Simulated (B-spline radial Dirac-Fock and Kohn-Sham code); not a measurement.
X-ray scattering factor of Am⁶⁵⁺

System: Am⁶⁵⁺ in the configuration 1s2 2s2 2p6 3s2 3p6 3d10 4s2.

Input file task.json (cfg lists n, l and occupation; rrms is the nuclear radius in fm):

```json
{"items": [{
  "Z": 95,
  "q": 65,
  "cfg": [[1, 0, 2], [2, 0, 2], [2, 1, 6], [3, 0, 2], [3, 1, 6], [3, 2, 10], [4, 0, 2]],
  "A": 243,
  "rrms": 5.9048,
  "do": ["scatter"],
  "s": [0.0, 0.05, 0.1, 0.15, 0.2, 0.25, 0.3, 0.35, 0.4, 0.45, 0.5, 0.6, 0.7, 0.8, 0.9, 1.0, 1.1, 1.2, 1.4, 1.6, 1.8, 2.0, 2.5, 3.0, 3.5, 4.0, 5.0, 6.0],
  "pz": [0, 0.1, 0.2, 0.3, 0.4, 0.5, 0.6, 0.8, 1.0, 1.2, 1.4, 1.6, 1.8, 2.0, 2.5, 3.0, 4.0, 5.0, 7.0, 10.0, 15.0, 20.0, 30.0, 40.0, 60.0, 100.0],
  "hv_scatter": [2000, 17479.3, 20000, 30000, 50000, 100000, 500000, 1000000]
}]}
```

Launch: `python xray_run.py task.json out`

Model: relativistic Hartree-Fock (Dirac-Fock) wave functions, averaged over the configuration. Program: a radial atomic solver. f₀ is the Fourier transform of the spherical electron density, S the Waller-Hartree incoherent function, and s = sin θ/λ. The electron scattering factor follows from the Mott-Bethe formula f_e = 0.023934 Å⁻¹·(Z − f₀)/s².

| s (Å⁻¹) | f₀ | S | f_e (Å) |
| --- | --- | --- | --- |
| 0 | 30.000 | 0.000 | – |
| 0.05 | 29.990 | 0.012 | 622.384 |
| 0.1 | 29.958 | 0.048 | 155.671 |
| 0.15 | 29.906 | 0.107 | 69.242 |
| 0.2 | 29.834 | 0.189 | 38.992 |
| 0.25 | 29.741 | 0.293 | 24.991 |
| 0.3 | 29.628 | 0.418 | 17.385 |
| 0.35 | 29.496 | 0.564 | 12.798 |
| 0.4 | 29.344 | 0.728 | 9.821 |
| 0.45 | 29.174 | 0.909 | 7.780 |
| 0.5 | 28.987 | 1.106 | 6.320 |
| 0.6 | 28.560 | 1.542 | 4.417 |
| 0.7 | 28.071 | 2.022 | 3.269 |
| 0.8 | 27.525 | 2.535 | 2.523 |
| 0.9 | 26.929 | 3.070 | 2.011 |
| 1 | 26.290 | 3.617 | 1.645 |
| 1.1 | 25.616 | 4.170 | 1.372 |
| 1.2 | 24.913 | 4.723 | 1.165 |
| 1.4 | 23.449 | 5.818 | 0.874 |
| 1.6 | 21.947 | 6.890 | 0.683 |
| 1.8 | 20.450 | 7.940 | 0.551 |
| 2 | 18.988 | 8.967 | 0.455 |
| 2.5 | 15.624 | 11.404 | 0.304 |
| 3 | 12.791 | 13.569 | 0.219 |
| 3.5 | 10.516 | 15.438 | 0.165 |
| 4 | 8.761 | 17.072 | 0.129 |
| 5 | 6.521 | 19.806 | 0.085 |
| 6 | 5.373 | 21.908 | 0.060 |

f₀ starts at the number of electrons, 30, and has fallen to half at s ≈ 2.61 Å⁻¹. The sum of ⟨r²⟩ over the electrons is 0.5672 bohr². For an ion f_e diverges as s goes to zero, because of the net charge.

Values without a named source are computed, but for edge energies of neutral atoms, which are taken from tables.
